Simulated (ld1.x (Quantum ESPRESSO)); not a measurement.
**PBE TM dataset for Sb (Z = 51), scalar-relativistic all-electron reference.**

The input file (ld1.x (Quantum ESPRESSO) 7.5):

```
&input
   title='Sb', zed=51., rel=1, dft='PBE', iswitch=3,
   config='[Kr] 4d10 5s2 5p3 5d-2',
   nld=3, rlderiv=2.65, eminld=-3.0, emaxld=5.0, deld=0.02
 /
 &inputp
   pseudotype=2, tm=.true., lloc=-1, rcloc=1.75,
   nlcc=.true., new_core_ps=.true., rcore=1.75,
   file_pseudopw='Sb.UPF', file_wfcaegen='ae.wfc', file_wfcncgen='nc.wfc', file_beta='beta', file_chi='chi'
 /
3
5S  1  0   2.00   0.00  1.70  1.70  0.0
5P  2  1   3.00   0.00  2.45  2.45  0.0
5D  3  2  -2.00   0.45  1.85  1.85  0.0
 &test
   configts(1)='5s2 5p3'
 /
```

Command:

```bash
ld1.x < Sb.in > Sb.out
```

The program printed (shortened: banner, matrices, multipoles, cross overlaps and the repeated all-electron block are left out):

```
Program LD1 v.7.5
     --------------------------- All-electron run ----------------------------

     Sb
     scalar relativistic calculation

     atomic number is 51.00
     dft =PBE   lsd =0 sic =0 latt =0  beta=0.20 tr2=1.0E-14
     Exchange-correlation= PBE
                           (   1   4   3   4   0   0   0)
     mesh =1243 r(mesh) =  98.80758 a.u. xmin = -7.00 dx = 0.01250
     1 Ry =  13.60569312 eV, c = 137.03599908

     n l     nl                  e(Ry)          e(Ha)          e(eV)
     1 0     1S 1( 2.00)     -2227.4355     -1113.7177    -30305.8032
     2 0     2S 1( 2.00)      -338.9497      -169.4749     -4611.6462
     2 1     2P 1( 6.00)      -304.2841      -152.1420     -4139.9956
     3 0     3S 1( 2.00)       -66.4523       -33.2262      -904.1302
     3 1     3P 1( 6.00)       -55.1533       -27.5766      -750.3986
     4 0     4S 1( 2.00)       -10.9391        -5.4696      -148.8341
     4 1     4P 1( 6.00)        -7.4812        -3.7406      -101.7871
     3 2     3D 1(10.00)       -37.9157       -18.9579      -515.8696
     4 2     4D 1(10.00)        -2.4628        -1.2314       -33.5079
     5 0     5S 1( 2.00)        -0.9430        -0.4715       -12.8305
     5 1     5P 1( 3.00)        -0.3548        -0.1774        -4.8278

     final scf error:  9.3E-15 reached in  25 iterations

     Etot =  -12962.908074 Ry,   -6481.454037 Ha, -176369.349231 eV

     Ekin =   13558.029935 Ry,    6779.014967 Ha,  184466.394641 eV
     Encl =  -31351.634012 Ry,  -15675.817006 Ha, -426560.711266 eV
     Eh   =    5170.905808 Ry,    2585.452904 Ha,   70353.757593 eV
     Exc  =    -340.209805 Ry,    -170.104902 Ha,   -4628.790199 eV

     normalization and overlap integrals

     s(1S/1S) =  1.000000  <r> =   0.0284  <r2> =    0.0011  r(max) =   0.0184
     s(2S/2S) =  1.000000  <r> =   0.1226  <r2> =    0.0177  r(max) =   0.1034
     s(2P/2P) =  1.000000  <r> =   0.1071  <r2> =    0.0140  r(max) =   0.0826
     s(3S/3S) =  1.000000  <r> =   0.3305  <r2> =    0.1249  r(max) =   0.2991
     s(3P/3P) =  1.000000  <r> =   0.3288  <r2> =    0.1254  r(max) =   0.2918
     s(4S/4S) =  1.000000  <r> =   0.7908  <r2> =    0.7072  r(max) =   0.7266
     s(4P/4P) =  1.000000  <r> =   0.8523  <r2> =    0.8293  r(max) =   0.7639
     s(3D/3D) =  1.000000  <r> =   0.3054  <r2> =    0.1106  r(max) =   0.2449
     s(4D/4D) =  1.000000  <r> =   1.0302  <r2> =    1.2548  r(max) =   0.8442
     s(5S/5S) =  1.000000  <r> =   2.2266  <r2> =    5.6485  r(max) =   1.9025
     s(5P/5P) =  1.000000  <r> =   2.9196  <r2> =    9.9411  r(max) =   2.3530

     ------------------------ End of All-electron run ------------------------

     --------------------- Generating NC pseudopotential ---------------------

      Generating local potential from pseudized AE potential:
      Matching radius rcloc =   1.7500

      Local pseudo, rcloc= 1.765 Estimated cut-off energy=     7.99 Ry

      Computing core charge for nlcc:

       r > 1.77 : true rho core
      Core charge pseudized with two Bessel functions
      Integrated core pseudo-charge :  11.11

      Wfc   5S  rcut= 1.679  Using Troullier-Martins method

      Wfc   5P  rcut= 2.443  Using Troullier-Martins method

      Wfc   5D  rcut= 1.856  Using Troullier-Martins method

     ------------------- End of pseudopotential generation -------------------

     Computing logarithmic derivative in   2.64969
     Computing logarithmic derivative in   2.64969
     Computing the partial wave expansion
     R is outside the sphere for l=    0 j= 0.00
     R is outside the sphere for l=    1 j= 0.00
     R is outside the sphere for l=    2 j= 0.00

     ---------------------- Testing the pseudopotential ----------------------

     Sb
     scalar relativistic calculation

     atomic number is 51.00   valence charge is  5.00
     dft =PBE   lsd =0 sic =0 latt =0  beta=0.20 tr2=1.0E-14
     mesh =1243 r(mesh) =  98.80758 xmin = -7.00 dx = 0.01250

     n l     nl             e AE (Ry)        e PS (Ry)    De AE-PS (Ry)
     1 0     5S   1( 2.00)       -0.94302       -0.94303        0.00000
     2 1     5P   1( 3.00)       -0.35484       -0.35484        0.00000

     eps = 8.2E-17  iter =  4

     Etot =  -12962.908074 Ry,   -6481.454037 Ha, -176369.349231 eV
     Etotps =   -27.631859 Ry,     -13.815930 Ha,    -375.950599 eV

     Ekin =       3.176927 Ry,       1.588464 Ha,      43.224300 eV
     Encl =     -22.284550 Ry,     -11.142275 Ha,    -303.196754 eV
     Ehrt =       8.564524 Ry,       4.282262 Ha,     116.526279 eV
     Ecxc =     -19.960074 Ry,      -9.980037 Ha,    -271.570635 eV
     (Ecc =     -16.638846 Ry,      -8.319423 Ha,    -226.383026 eV)
     Epseu=       2.871314 Ry,       1.435657 Ha,      39.066212 eV

     ---------------------- End of pseudopotential test ----------------------
```

Note: ghost states, extra bound levels that the all-electron valence spectrum of the same l lacks: d at -162.4 eV, s at -25.0 eV. A true bound ghost makes a file unfit for plane-wave use.

Generation and configuration tests took about 1.4 s on one core of a shared server CPU.

Transferability test of the new file with ld1.x, input:

```
&input
   title='Sb', zed=51., rel=1, dft='PBE', iswitch=2,
   config='[Kr] 4d10 5s2 5p3 5d-2'
 /
 &test
   file_pseudo='Sb.UPF', nconf=8,
   configts(1)='5s2 5p3',
   configts(2)='5s2 5p2',
   configts(3)='5s2 5p1',
   configts(4)='5s2 5p0',
   configts(5)='5s1 5p4',
   configts(6)='5s1 5p0',
   configts(7)='5s2 5p2.5',
   configts(8)='5s1 5p3'
 /
```

```bash
ld1.x < Sb.test.in > Sb.test.out
```

Pseudopotential blocks of its output, shortened (energy terms left out; the distinct warnings before each block abridged to one line each):

```
     ---------------------- Testing the pseudopotential ----------------------

     n l     nl             e AE (Ry)        e PS (Ry)    De AE-PS (Ry)
     1 0     5S   1( 2.00)       -0.94302       -0.94303        0.00000
     2 1     5P   1( 3.00)       -0.35484       -0.35484        0.00000

     eps = 6.0E-16  iter =  4

     Etot =  -12962.908074 Ry,   -6481.454037 Ha, -176369.349231 eV
     Etotps =   -27.631859 Ry,     -13.815930 Ha,    -375.950601 eV

     ---------------------- End of pseudopotential test ----------------------

          ---------------------- Testing the pseudopotential ----------------------

     n l     nl             e AE (Ry)        e PS (Ry)    De AE-PS (Ry)
     1 0     5S   1( 2.00)       -1.51689       -1.51831        0.00141
     2 1     5P   1( 2.00)       -0.88146       -0.88233        0.00087

     eps = 7.7E-15  iter = 11

     Etot =  -12962.296789 Ry,   -6481.148394 Ha, -176361.032276 eV
     Etotps =   -27.020158 Ry,     -13.510079 Ha,    -367.627973 eV
     dEtot_ae =       0.611285 Ry
     dEtot_ps =       0.611702 Ry,   Delta E=      -0.000417 Ry

     ---------------------- End of pseudopotential test ----------------------

          ---------------------- Testing the pseudopotential ----------------------

     n l     nl             e AE (Ry)        e PS (Ry)    De AE-PS (Ry)
     1 0     5S   1( 2.00)       -2.16204       -2.16857        0.00653  !
     2 1     5P   1( 1.00)       -1.47592       -1.48131        0.00539  !

     eps = 2.5E-16  iter =  7

     Etot =  -12961.123165 Ry,   -6480.561582 Ha, -176345.064311 eV
     Etotps =   -25.843577 Ry,     -12.921788 Ha,    -351.619772 eV
     dEtot_ae =       1.784909 Ry
     dEtot_ps =       1.788283 Ry,   Delta E=      -0.003374 Ry

     ---------------------- End of pseudopotential test ----------------------

          ---------------------- Testing the pseudopotential ----------------------

     n l     nl             e AE (Ry)        e PS (Ry)    De AE-PS (Ry)
     1 0     5S   1( 2.00)       -2.85948       -2.87844        0.01896  !
     2 1     5P   1( 0.00)       -2.12122       -2.13949        0.01827  !

     eps = 7.2E-17  iter =  7

     Etot =  -12959.328843 Ry,   -6479.664422 Ha, -176320.651321 eV
     Etotps =   -24.037931 Ry,     -12.018966 Ha,    -327.052714 eV
     dEtot_ae =       3.579230 Ry
     dEtot_ps =       3.593928 Ry,   Delta E=      -0.014698 Ry

     ---------------------- End of pseudopotential test ----------------------

          ---------------------- Testing the pseudopotential ----------------------

     n l     nl             e AE (Ry)        e PS (Ry)    De AE-PS (Ry)
     1 0     5S   1( 1.00)       -1.00144       -1.00310        0.00166
     2 1     5P   1( 4.00)       -0.39734       -0.39744        0.00010

     eps = 1.0E-14  iter =  9

     Etot =  -12962.311861 Ry,   -6481.155930 Ha, -176361.237344 eV
     Etotps =   -27.034718 Ry,     -13.517359 Ha,    -367.826074 eV
     dEtot_ae =       0.596213 Ry
     dEtot_ps =       0.597142 Ry,   Delta E=      -0.000929 Ry

     ---------------------- End of pseudopotential test ----------------------

          BEWARE! Errors in PS-KS equations
     Warning: n=1, l=0 expected 0 nodes, found 1
     Warning: n=2, l=1 expected 0 nodes, found 1
     ---------------------- Testing the pseudopotential ----------------------

     n l     nl             e AE (Ry)        e PS (Ry)    De AE-PS (Ry)
     1 0     5S   1( 1.00)       -3.65910       -3.84917        0.19007  !
     2 1     5P   1( 0.00)       -2.86151       -3.71294        0.85143  !

     eps = 1.7E-23  iter =  4

     Etot =  -12956.073328 Ry,   -6478.036664 Ha, -176276.357778 eV
     Etotps =   -20.488011 Ry,     -10.244006 Ha,    -278.753594 eV
     dEtot_ae =       6.834746 Ry
     dEtot_ps =       7.143848 Ry,   Delta E=      -0.309103 Ry

     ---------------------- End of pseudopotential test ----------------------

          ---------------------- Testing the pseudopotential ----------------------

     n l     nl             e AE (Ry)        e PS (Ry)    De AE-PS (Ry)
     1 0     5S   1( 2.00)       -1.21927       -1.21967        0.00040
     2 1     5P   1( 2.50)       -0.60809       -0.60827        0.00018

     eps = 8.4E-15  iter =  8

     Etot =  -12962.668324 Ry,   -6481.334162 Ha, -176366.087274 eV
     Etotps =   -27.392025 Ry,     -13.696012 Ha,    -372.687482 eV
     dEtot_ae =       0.239749 Ry
     dEtot_ps =       0.239835 Ry,   Delta E=      -0.000085 Ry

     ---------------------- End of pseudopotential test ----------------------

          ---------------------- Testing the pseudopotential ----------------------

     n l     nl             e AE (Ry)        e PS (Ry)    De AE-PS (Ry)
     1 0     5S   1( 1.00)       -1.57755       -1.58017        0.00262
     2 1     5P   1( 3.00)       -0.92940       -0.93055        0.00114

     eps = 6.8E-15  iter =  8

     Etot =  -12961.654969 Ry,   -6480.827485 Ha, -176352.299875 eV
     Etotps =   -26.377191 Ry,     -13.188596 Ha,    -358.879971 eV
     dEtot_ae =       1.253105 Ry
     dEtot_ps =       1.254668 Ry,   Delta E=      -0.001564 Ry

     ---------------------- End of pseudopotential test ----------------------
```
